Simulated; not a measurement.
All-electron atom: Ar IV in [He] 2s2 2p5 3s2 3p3 4p1 (not the ground configuration).

Calculated with a radial shooting solver on a logarithmic mesh with Libxc functionals: scalar-relativistic Kohn-Sham, PBEsol, spin-polarised, spherical densities, finite nucleus; open shells are filled with parallel spins first; Fermi nuclear charge, rms radius 3.4274 fm.

Energy parts (eV):
part                      energy
total                 -14021.977
kinetic                14098.468
electron-nucleus      -32479.079
Hartree                 5103.083
exchange-correlation    -744.449

Orbitals (lengths in bohr, moments of r in powers of bohr; <r^-3> diverges for s and p1/2):
orbital  occ.  eigenvalue (eV)   <1/r>  <r^-3>      <r>
1s up       1        -3221.226   17.68       -  0.08580
1s down     1        -3217.672   17.69       -  0.08572
2s up       1        -382.6042   3.638       -   0.4053
2s down     1        -377.3556   3.624       -   0.4061
2p up       3        -319.1702   3.549   134.8   0.3642
2p down     2        -312.8848   3.534   133.6   0.3657
3s up       1         -79.3941   1.164       -    1.204
3s down     1         -73.6968   1.151       -    1.220
3p up       3         -62.9990   1.076   17.73    1.267
3p down     0         -57.4682   1.057   17.20    1.293
3d up       0         -38.7290  0.8899   1.579    1.385
3d down     0         -33.9154  0.8650   1.495    1.439
4s up       0         -26.3438  0.4678       -    2.889
4p up       1         -21.9092  0.4246   3.505    3.166

The highest occupied level is 4p up at -21.909 eV. The configuration is held as typed, so some empty levels lie below it. The spin density at the nucleus is -0.637 e/bohr^3 (1s -2.878, 2s 1.650, 3s 0.591). The density falls to 0.001 e/bohr^3 at r = 4.15 bohr. The electron density at the nucleus is 4372 e/bohr^3 (large components only). Summed over all electrons, <r^2> = 21.43 bohr^2, which gives a Langevin (diamagnetic) susceptibility term of -17 x 10^-6 cm^3/mol. Spin moment in Bohr magnetons: 5.

The calculation behind this took 0.12 s (wall time) on one thread of Intel Xeon Platinum 8375C. The host was shared, so the time is rough.
